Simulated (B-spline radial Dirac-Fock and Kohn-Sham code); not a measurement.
Auger decay of the 2p3/2 hole in Pa²⁺

System: Pa²⁺ in the configuration [Rn] 5f2 6d1.

Level of theory: independent-particle radiative and Coulomb Auger rates from relativistic LDA hole-state orbitals, with Dirac-Fock energies; a B-spline atomic structure program. Kinetic energies are configuration averages from the vacuum level; the two-hole energies are estimated from single-hole states.

```csv
transition,kinetic energy (eV),width (meV),share (%)
L3-M1M3,7085.5,138,3.0
L3-M2M3,7433.9,237,5.2
L3-M1M5,7807.5,35.7,0.8
L3-M2M5,8162.0,92.7,2.0
L3-M3M3,8267.9,268,5.9
L3-M3M4,8831.6,304,6.7
L3-M3M5,9005.4,391,8.6
L3-M4M4,9391.3,43.0,0.9
L3-M4M5,9558.4,829,18.3
L3-M5M5,9729.3,519,11.5
L3-M2N3,10643.6,40.2,0.9
L3-M3N1,11091.6,36.5,0.8
L3-M3N2,11253.1,56.6,1.2
L3-M3N3,11475.8,111,2.4
L3-M3N4,11734.1,68.3,1.5
L3-M3N5,11775.6,85.9,1.9
L3-M4N3,12044.0,47.3,1.0
L3-M5N3,12211.7,69.0,1.5
L3-M4N5,12344.4,131,2.9
L3-M5N4,12470.5,160,3.5
L3-M5N5,12512.9,189,4.2
L3-M5N6,12855.4,45.2,1.0
L3-M5N7,12867.5,39.0,0.9
L3-M5O5,13155.0,34.8,0.8
```

The listed channels hold 88 % of the non-radiative rate. Summed by principal shells, of 4.53 eV in all: LMM 63.8 %, LMN 27.1 %, LMO 4.9 %, LNN 2.7 %, LNO 1.0 %, LMP 0.4 %.

Values without a named source are computed, but for edge energies of neutral atoms, which are taken from tables.
